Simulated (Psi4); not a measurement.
F7Re, singlet, geometry from GFN2-xTB (such geometries of metal compounds can be far from the true shape) (core potentials on Re).

The Psi4 input:
```
memory 2 GB

molecule {
0 1
Re    0.00000000    0.00000000    0.00000000
F     0.26548101    1.80612236   -0.29229660
F     0.04380752   -0.28931968   -1.74793913
F    -0.04380752    0.28931968    1.74793913
F    -1.65749255    0.80027314   -0.17400229
F     0.86031045   -1.61084100    0.28818856
F    -1.28986775   -1.31152636    0.18475728
F     1.82156884    0.31597187   -0.00664695
}

set {
  basis def2-sv(p)
}

energy('scf')
print_variables()
```

Predict the number of basis functions from HF/def2-SV(P) in Psi4.

123

What dipole moment does HF/def2-SV(P) give?

0.00 D

Predict the total energy from HF/def2-SV(P).

-772.8028 Eh

What nuclear repulsion energy does HF/def2-SV(P) give?

612.8388 Eh
